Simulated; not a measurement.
A geometry optimisation was started from the structure below. [NH3(SiH3)]+, start shape: square pyramidal with the centre at the apex.

```xyz
8

N     -0.8668     0.0000     0.6166
Si     0.7587     0.0000    -0.1414
H      1.7960     0.0000     0.9142
H      0.9116    -1.2082    -0.9824
H      0.9116     1.2082    -0.9824
H     -0.8668     0.9110     0.1918
H     -1.7777     0.0000     0.1918
H     -0.8668    -0.9110     0.1918
```
Charge +1, spin multiplicity 1.

Calculation: PBE/def2-TZVP, restricted as run.

After 12 energy evaluations the energy has fallen by 93.5 kcal/mol and the intended bonds are there, in a shape that is tetrahedral. The end point (C3v): first-order saddle, 163i cm⁻¹. The lowest imaginary mode moves mainly H7, H6, H8, H4, H5. The symmetry of the start probably held the run here.
Displaced along the imaginary mode, the structure relaxes by a further 0.99 kcal/mol and now the bonds are those of the previous point, in a shape that is tetrahedral (now against before: another conformation, H–N–Si–H torsions 60° against 0/120°). The end point (C3v): minimum.

Final geometry:
```xyz
8

N     -0.9175     0.0000     0.1521
Si     0.9726     0.0000    -0.1612
H      1.5048     0.4518     1.1451
H      1.2314    -1.4174    -0.5047
H      1.1034     0.9655    -1.2768
H     -1.2667     0.9359     0.4063
H     -1.1816    -0.6357     0.9192
H     -1.4467    -0.3002    -0.6799
```

Bonds are judged by distance (1.2 times the sum of covalent radii, 1.32 for bridging hydrogen, 1.5 where pieces are held stiffly; atoms across a flat four-ring of two O, N, S or halogen bridges, and doubly bridged s-block atoms, are not joined).
